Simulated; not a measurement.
Question: Spin polarisation of the 4f13 shell in the ytterbium ion Yb3+. Start: [Xe] 4f(up 6.5, down 6.5); electrons of 4f are moved from spin down to spin up, other shells keep equal spins. All-electron calculation, scalar-relativistic Kohn-Sham, BLYP, spin-polarised, spherical densities, finite nucleus; Fermi nuclear charge, rms radius of each element as measured or else 0.836 A^(1/3) + 0.57 fm. Program: a radial shooting solver on a logarithmic mesh with Libxc functionals. Estimate the energy gained and the exchange splitting at a moment of 1 Bohr magnetons.

Answer: At moment 1 the spin-polarisation energy is -0.204 eV and the 4f exchange splitting 0.817 eV, that is 0.817 eV per Bohr magneton; E = -I m^2/4 would give I = 0.818 eV.

Run times: of two timed runs behind this, the shorter needed 0.28 s of wall time and the longer 0.29 s, on one thread (processor not recorded).
